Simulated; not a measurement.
Program: an electronic-structure code. Geometries: PBE0-D4/def2-TZVP. ΔE: electronic, gas phase. CCSD(T)/CBS is the MP2 limit (def2-TZVPP, def2-QZVPP) plus CCSD(T) − MP2 in def2-TZVPP, frozen cores. Functionals use def2-TZVPP. B3LYP here is the variant with VWN-RPA as its local correlation; programs differ in this. def2 core potentials past Kr. For Sn outer-core shells are correlated without core-valence functions, which leaves a few kJ/mol of doubt a bond. One conformer a species, not always the lowest.

`C=C[SiH](O)O[SiH2]O` + `[SiH3][SnH3]` → `O[SiH2][SiH2][SnH3]` + `C=C[SiH](O)O`  (formal exchange of groups at the Si–O bond)

`C=C[SiH](O)O[SiH2]O`:

Cartesian coordinates in Å:
```
C 0.852 1.540 -1.691
C 0.195 0.410 -1.942
Si 0.073 -0.966 -0.719
O -1.535 -1.279 -0.511
O 0.754 -0.506 0.692
Si 0.283 0.134 2.125
O -1.254 -0.301 2.490
H 0.920 2.344 -2.418
H 1.350 1.708 -0.741
H -0.284 0.293 -2.913
H 0.755 -2.207 -1.165
H -1.766 -2.160 -0.213
H 0.419 1.610 2.021
H 1.136 -0.406 3.204
H -1.898 -0.214 1.782
```

`[SiH3][SnH3]`:

```xyz
8

Si   -0.867   -0.905   -0.396
Sn    0.821    0.858    0.375
H    -0.297   -1.708   -1.511
H    -2.115   -0.250   -0.868
H    -1.203   -1.819    0.728
H     2.255    0.118    0.933
H     0.178    1.797    1.648
H     1.229    1.909   -0.908
```

`O[SiH2][SiH2][SnH3]`:

```xyz
12

O     2.005    0.289    1.227
Si    1.811    0.324   -0.413
Si   -0.155   -0.808   -1.003
Sn   -1.968    0.089    0.576
H     1.251    0.542    1.764
H     3.033   -0.300   -0.976
H     1.704    1.721   -0.928
H    -0.031   -2.277   -0.794
H    -0.552   -0.557   -2.416
H    -2.736    1.476   -0.057
H    -1.205    0.567    2.040
H    -3.157   -1.066    0.979
```

`C=C[SiH](O)O`:

```xyz
11

C     0.749    0.457    1.663
C     0.112    0.920    0.590
Si   -0.647   -0.176   -0.693
O    -0.277   -1.706   -0.217
O    -0.093    0.180   -2.200
H     1.195    1.118    2.401
H     0.848   -0.609    1.843
H     0.039    1.999    0.458
H    -2.113   -0.003   -0.826
H    -0.671   -2.427   -0.709
H     0.858    0.245   -2.308
```

Problem. Is it downhill or uphill in electronic energy at CCSD(T)/CBS, and by how much? (Estimate.)

Solution. The program gave: Uphill: ΔE = +128.1 kJ/mol.

Problem. What do these levels give: PBE-D4, B3LYP-D4, ωB97M-V, B2PLYP, PBE, PBE0, B3LYP, HF/def2-TZVPP, CCSD/def2-TZVPP, CCSD(T)/def2-TZVPP, MP2/def2-QZVPP, SCS-MP2/def2-QZVPP? (Best estimate.)

Solution. The program gave: PBE-D4 102.8, B3LYP-D4 130.3, ωB97M-V 133.7, B2PLYP 133.1, PBE 101.3, PBE0 111.5, B3LYP 128.5, HF/def2-TZVPP 156.8, CCSD/def2-TZVPP 134.9, CCSD(T)/def2-TZVPP 131.0, MP2/def2-QZVPP 134.1, SCS-MP2/def2-QZVPP 138.8 kJ/mol.

Largest T1 diagnostic among the species: 0.013.

In def2-TZVPP, CCSD(T) changes the Hartree–Fock value by −25.9 kJ/mol (the triples alone add −3.9 kJ/mol) and MP2 changes it by −21.8 kJ/mol. From PBE to PBE0 (25 % exact exchange), in def2-TZVPP and without D4, ΔE moves by +10.1 kJ/mol.

Wall times of runs on species here (8 to 15 atoms): PBE-D4/def2-TZVPP single point (4 runs), 1.8 to 3.9 s each on 2 to 4 threads, plus one NVIDIA H100 GPU for one of the runs; B3LYP-D4/def2-TZVPP single point (4 runs), 3.5 to 7 s each on 2 to 4 threads, plus one NVIDIA H100 GPU for one of the runs; B97M-V/def2-TZVPP single point (3 runs), 5.5 to 14 s each on 2 to 4 threads; MP2/def2-QZVPP single point (4 runs), 13 to 20 s each on 2 to 4 threads, plus one NVIDIA H100 GPU for one of the runs; PBE0-D4/def2-TZVP relaxation (4 runs), 17 to 77 s each on 2 to 4 threads, plus one NVIDIA H100 GPU for one of the runs; PBE0-D4/def2-TZVP vibrational analysis (3 runs), 1.8 to 2.1 min each on 2 to 4 threads. They ran on various AMD EPYC, Arm Neoverse and Intel Xeon processors (where recorded). Some hosts and some GPUs were shared with other jobs. The program was a development build.
